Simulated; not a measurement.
Reactions of C2H5AlOS (`C=[C](S)[AlH][OH]`).

Gas-phase electronic energies from the program, PBE0-D4/def2-TZVP geometries. CBS: MP2 limit from def2 TZ/QZ plus the TZ coupled-cluster correction, frozen cores. This one scheme is used for every species, atoms too. DFT in def2-TZVPP. No spin–orbit coupling; open shells (•) take unrestricted orbitals. Spin–orbit coupling would lower the free atoms: a little for Al, C, O, S. Elements past krypton have def2 core potentials. Bonds to Ge, I, Se, Sn are less sure, by a few kJ/mol each and by 10 to 20 or more in all where they break to atoms, as the def2 sets lack core-valence functions. Scalar relativity is left out up to krypton. Each species was taken in one conformer, which may not be the lowest.

| reaction | PBE-D4 (kcal/mol) | r2SCAN-D4 (kcal/mol) | ωB97M-V (kcal/mol) |
| --- | --- | --- | --- |
| `C=[C](S)[AlH][OH]` + `O=[CH][SnH3]` → `C=[C]([AlH2])S` + `O=[CH][SnH2][OH]` | 28.6 | 30.1 | 29.8 |
| `C=[C](S)[AlH][OH]` + H–F → `C=[C](F)[AlH][OH]` + H₂S | 9.6 | 8.7 | 7.7 |
| `C=[C](S)[AlH][OH]` → Al• + 2 C• + 5 H• + O• + S• | 897.6 | 884.1 | 882.9 |
| `C=[C](S)[AlH][OH]` + `[SiH3]OCS` → `[OH][AlH][CH2]O[SiH3]` + `C=C(S)S` | 5.0 | 6.0 | 6.7 |
| `C=[C](S)[AlH][OH]` + `[Cl][GeH3]` → `[OH][AlH][Cl]` + `C=[C](S)[GeH3]` | -16.0 | -17.1 | -16.9 |
| `C=[C](S)[AlH][OH]` + `C[SeH]` → `C[Se][AlH][OH]` + `C=CS` | -23.5 | -24.2 | -23.4 |
| `C=[C](S)[AlH][OH]` + HI → `[OH][AlH][I]` + `C=CS` | -32.4 | -33.9 | -33.4 |
| `C=[C](S)[AlH][OH]` + `BN` → `[BH2][AlH][OH]` + `C=C(N)S` | 56.1 | 57.7 | 58.2 |
| `C=[C](S)[AlH][OH]` + HCl → `[OH][AlH][Cl]` + `C=CS` | -34.6 | -36.9 | -36.6 |
| `C=[C](S)[AlH][OH]` + `BC` → `[CH3][AlH][OH]` + `BC(=C)S` | -2.7 | -2.3 | -2.3 |

**Question.** Give the CCSD(T)/CBS values in the same order. (Estimate.)

**Answer.** The calculation gave: 28.6, 11.5, 881.2, 7.1, -18.7, -24.2, -34.1, 57.9, -36.2, -2.5 kcal/mol.

Largest T1 diagnostic: 0.018, for Al•.

Wall times of runs on species here (2 to 12 atoms): PBE-D4/def2-TZVPP single point (25 runs), 0.2 to 3.1 s each; PBE0-D4/def2-TZVPP single point (25 runs), 0.15 to 3.4 s each; B97M-V/def2-TZVPP single point (22 runs), 0.45 to 12 s each; wB97M-V/def2-TZVPP single point (25 runs), 0.55 to 14 s each; CCSD(T)/def2-TZVPP single point (25 runs), 0.25 s to 2.6 min each; PBE0-D4/def2-TZVP vibrational analysis (22 runs), 1.2 s to 2.4 min each. They ran on 2 to 4 threads of various AMD EPYC, Arm Neoverse and Intel Xeon processors (where recorded). Some hosts were shared, and the program was a development build.
